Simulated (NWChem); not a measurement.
# AlNH$_{3}$Cl$_{3}$; SMILES of its parts N.[Cl][Al]([Cl])[Cl]

```xyz
8

Al     0.0000     0.0000     0.0122
Cl     0.4088    -2.0435     0.4095
Cl    -1.9741     0.6678     0.4096
Cl     1.5653     1.3758     0.4094
N      0.0000     0.0000    -2.0019
H      0.7190     0.6319    -2.3614
H     -0.9067     0.3066    -2.3615
H      0.1879    -0.9386    -2.3613
```
Atoms are numbered in this order, from 1.

Results from NWChem. Geometry: optimised at PBE0/def2-SVP. Ions are spin-unrestricted doublets at the neutral geometry; other ion states weren't tried.

**Question.** Among these, which level gives the highest value of “vertical ionisation energy, ΔSCF (eV)”?
A) B3LYP/def2-SVP
B) LDA (Slater exchange, VWN5)/def2-SVP
C) LRC-wPBEh/def2-SVP
D) PBE/def2-SVP

**Answer.** C, LRC-wPBEh/def2-SVP. Values: PBE/def2-SVP 9.80; LDA (Slater exchange, VWN5)/def2-SVP 9.91; B3LYP/def2-SVP 10.22; LRC-wPBEh/def2-SVP 11.43
